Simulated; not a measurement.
Input:

```yaml
crystal:
  periodic: [false, false, false]
  atoms:
    - { symbol: Zr, position_ang: [0.0, 0.0, 0.0] }
    - { symbol: F, position_ang: [0.0, 0.0, 2.33] }
    - { symbol: Cl, position_ang: [2.3764, 0.0, -0.8392] }
    - { symbol: F, position_ang: [-0.9326, 1.6157, -0.6593] }
    - { symbol: F, position_ang: [-0.9326, -1.6157, -0.6593] }
    - { symbol: S, position_ang: [1.4947, 2.2541, 0.8987] }
    - { symbol: H, position_ang: [2.5716, 1.8192, 1.6804] }
    - { symbol: H, position_ang: [0.722, 1.0888, 2.1468] }
basis:
  gaussian: { orbitals: def2-SVP }
hamiltonian:
  xc: pbe
relax:
  f_tol: 0.15
  max_steps: 25
  restrain:
    - { distance: [0, 5], at: 3.75, k: 30.0 }
    - { distance: [7, 1], at: 2.12, k: 30.0 }
    - { distance: [0, 1], at: 1.98, k: 30.0 }
    - { distance: [7, 5], at: 1.4, k: 30.0 }
```

Launched with:

```bash
$ dft run input.yaml --threads 4 --pin off --max-ram 5120MiB --backend cpu --events-out ev --progress --plain --runs-dir out
```

Hardware: 4 threads of Arm Neoverse V2, on a shared host.

**Question.** Roughly how long does this run take, and how much memory?

**Answer.** 13 s, with a peak of 0.18 GiB, for 8 ionic steps.
